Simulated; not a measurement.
Reaction (redistribution): `C[SiH2]C[S][AlH2]` + `F[Si](F)(F)S` → `F[Si](F)(F)[AlH2]` + `C[SiH2]CSS`

Gas-phase electronic energies from the program, PBE0-D4/def2-TZVP geometries. CCSD(T)/CBS adds triple-zeta CCSD(T) − MP2 to the extrapolated MP2 energy (def2 sets, frozen cores). Functionals use def2-TZVPP. B3LYP here is the variant with VWN-RPA as its local correlation; programs differ in this. Each species was taken in one conformer, which may not be the lowest.

`C[SiH2]C[S][AlH2]`:

```xyz
14

C    -0.889    2.046   -0.012
Si   -0.409    0.745    1.230
C     0.308   -0.774    0.360
S     1.844   -0.258   -0.533
Al    1.211   -2.093   -1.529
H    -1.663    1.674   -0.687
H    -1.278    2.933    0.494
H    -0.024    2.339   -0.610
H    -1.596    0.295    2.013
H     0.628    1.239    2.173
H     0.514   -1.560    1.092
H    -0.498   -1.120   -0.317
H     0.209   -1.978   -2.749
H     1.644   -3.490   -0.925
```

`F[Si](F)(F)S`:

Cartesian coordinates in Å:
```
F 0.636 0.719 -1.679
Si 0.101 -0.103 -0.451
F 1.085 -1.301 -0.182
F -1.278 -0.752 -0.845
S -0.049 1.205 1.171
H -0.495 0.232 1.985
```

`F[Si](F)(F)[AlH2]`:

```xyz
7

F    -1.444    1.193    1.170
Si   -0.661    0.754   -0.139
F     0.049    2.067   -0.684
F    -1.775    0.374   -1.207
Al    0.943   -1.083    0.220
H     1.119   -1.701    1.665
H     1.769   -1.604   -1.025
```

`C[SiH2]CSS`:

Z-matrix (Å, degrees):
```
C
Si 1 1.867
H 1 1.092 2 110.5
H 1 1.092 2 110.9 3 -120.0
H 1 1.093 2 111.0 3 119.9
C 2 1.884 1 110.3 3 -57.0
H 2 1.491 1 110.6 3 -177.0
H 2 1.488 1 110.4 3 63.7
S 6 1.817 2 113.3 1 60.8
H 6 1.097 2 109.5 1 -54.9
H 6 1.092 2 113.1 1 -174.3
S 9 2.035 6 104.0 2 74.6
H 12 1.348 9 99.9 6 -87.9
```

| level | ΔE (kJ/mol) |
| --- | --- |
| PBE-D4 | 157.5 |
| r2SCAN-D4 | 181.6 |
| B3LYP-D4 | 162.0 |
| MP2/CBS(def2) | 191.6 |

Problem. What does CCSD(T)/CBS give? (Best estimate.)

Solution. The calculation gave: +178.7 kJ/mol. The listed levels differ from it by -21.2, 2.9, -16.7, 12.9 kJ/mol.

Largest T1 diagnostic among the species: 0.012.

In def2-TZVPP, CCSD(T) changes the Hartree–Fock value by +6.5 kJ/mol (the triples alone add +0.8 kJ/mol) and MP2 changes it by +19.5 kJ/mol. From PBE to PBE0 (25 % exact exchange), in def2-TZVPP and without D4, ΔE moves by +12.5 kJ/mol.

CCSD(T)/CBS has its own doubt, a few kJ/mol and more with outer-core shells, so smaller differences from it don't rank the levels.

Wall-clock times of runs on species here (6 to 14 atoms): PBE-D4/def2-TZVPP single point (4 runs), 2.6 to 4.1 s each on 2 to 4 threads; PBE0-D4/def2-TZVPP single point (4 runs), 3.4 to 6 s each on 2 to 4 threads; r2SCAN-D4/def2-TZVPP single point (4 runs), 6 to 8 s each on 2 to 4 threads; PBE0-D4/def2-TZVP relaxation (4 runs), 27 to 95 s each on 2 to 4 threads; PBE0-D4/def2-TZVP vibrational analysis (2 runs), 1.7 to 2 min each on 2 threads; CCSD(T)/def2-TZVPP single point (4 runs), 1.8 to 18 min each on 2 to 4 threads. The processor was Arm Neoverse V1 (where recorded). Some hosts were shared, so the times are rough. The program was a development build.
